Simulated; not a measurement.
Task: Name a neutral molecule of C, Cl, F, O, Si and H with HOMO–LUMO gap (ωB97M-V/def2-TZVPP) between 10.70 and 11.00 eV and zero-point energy (PBE0-D4/def2-TZVP) between 141 and 157 kJ/mol (PBE0-D4/def2-TZVP geometry).

Result: `F[Si]1(Cl)CO[SiH2]1` (10.97 eV, 142.7 kJ/mol). Other molecules can fit too; these were computed, each in one conformer that needn't be the lowest.

Wall-clock times of runs on this molecule (10 atoms): PBE0-D4/def2-TZVPP single point, 7.5 s; PBE0-D4/def2-TZVP vibrational analysis, 4.4 min. They ran on 4 threads (processor not recorded). The program was a development build.
